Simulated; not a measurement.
Initial-state core-level shifts of neutral thorium when its valence configuration changes from [Rn] 6d2 7s2. Calculated with a radial shooting solver on a logarithmic mesh with Libxc functionals: Dirac Kohn-Sham, BLYP, spin-unpolarised, spherical densities, finite nucleus; open shells fill j = l - 1/2 first; Fermi nuclear charge, rms radius 5.7848 fm. Shifts are changes of the shell-averaged eigenvalues in eV (positive: less bound); the change of the density at the nucleus, which sets a Mossbauer isomer shift, is in e/bohr^3, on a base of 5.219e+06.

valence              1s      3s      5s      5p  density at nucleus
6d2 7p2          -1.886  -1.886  -1.881  -1.877              -240.8
6d1 7s2 7p1      -2.287  -2.347  -2.319  -2.314               +58.0
5f1 6d1 7s2      +3.802  +4.389  +4.261  +4.162              -100.1
5f0.5 6d1.5 7s2  +2.000  +2.313  +2.236  +2.182               -52.7
6d1.5 7s2 7p0.5  -1.128  -1.156  -1.144  -1.143               +27.8
5f0.5 6d2 7s1.5  +2.513  +2.848  +2.767  +2.713              -125.3
6d3 7s1          +1.094  +1.145  +1.131  +1.131              -148.4
7s2 7p2          -4.677  -4.812  -4.739  -4.727              +124.3

Timing: 9 timed runs behind this took 0.21 to 0.34 s of wall time each (median 0.33 s), on one thread (processor not recorded).
